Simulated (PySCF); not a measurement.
Species: Mo(CS)(CO)5, C6MoO5S (singlet state).
Cartesian coordinates in Å at the PBE0-D3(BJ)/def2-SVP level; atoms count from 1:
```xyz
13
C6MoO5S angstrom
Mo     0.005   -0.004   -0.048
C     -0.018   -0.015    1.954
S     -0.041   -0.024    3.502
C      0.021    0.010   -2.134
O      0.028    0.019   -3.274
C      2.060   -0.001    0.002
O      3.200    0.000    0.052
C     -2.051   -0.008   -0.040
O     -3.191   -0.013   -0.015
C      0.001    2.052   -0.004
O     -0.002    3.191    0.044
C      0.008   -2.060   -0.027
O      0.010   -3.200    0.009
```

Method: TDDFT CAM-B3LYP/def2-SVPD, vertical, gas phase, core orbitals frozen in the response, def2 core potentials past Kr (PySCF). Spin–orbit coupling is left out.

Transition dipole moments from the ground state, in atomic units and in the frame of the coordinates above (overall signs are arbitrary), for the states with f of 0.002 or more among the lowest 8:

| state | E (eV) | μx | μy | μz |
| --- | --- | --- | --- | --- |
| S4 | 3.630 | -0.146 | 0.088 | 0.000 |
| S5 | 3.630 | 0.088 | 0.146 | 0.003 |
| S7 | 4.049 | 0.049 | -0.312 | -0.001 |
| S8 | 4.050 | 0.312 | 0.048 | 0.002 |

Q: What oscillator strength does each state have?

A: f = (2/3) ΔE |μ|² with ΔE in hartree (27.2114 eV).

```tsv
state	|μ|² (au)	|μ| (D)	f
S4	0.029	0.43	0.003
S5	0.029	0.43	0.003
S7	0.100	0.80	0.010
S8	0.100	0.80	0.010
```

Q: The point group is C4v. Which irreducible representation does each state belong to?

A: Polarised across the main axis, so E: S4, S5, S7 and S8.

Q: How is the summed strength of these states shared among x, y and z?

A: (2/3) Σ ΔE μα² gives 0.012 for x, 0.012 for y and 0.000 for z, 0.025 in all.

Q: What peak molar absorption coefficient would the strongest computed level give as a lone Gaussian band 0.5 eV wide at half height?

A: ε(max) = 2.175×10⁸ f / FWHM, with the width in cm⁻¹. S7/S8 (f summed): 2.175×10⁸ × 0.0198 / 4033 ≈ 1100 L mol⁻¹ cm⁻¹.

S4/S5 and S7/S8 coincide within about 0.01 eV; within a degenerate level the directions of the single components are arbitrary.

All these states lie below the vertical ionisation energy of 8.34 eV (ΔSCF).

Time and hardware: a run of the TDDFT CAM-B3LYP/def2-SVPD calculation behind this (13 atoms in its input) took 9.3 min on one thread of Arm Neoverse V1, with a peak memory of 1.9 GiB. The host was shared with other jobs.
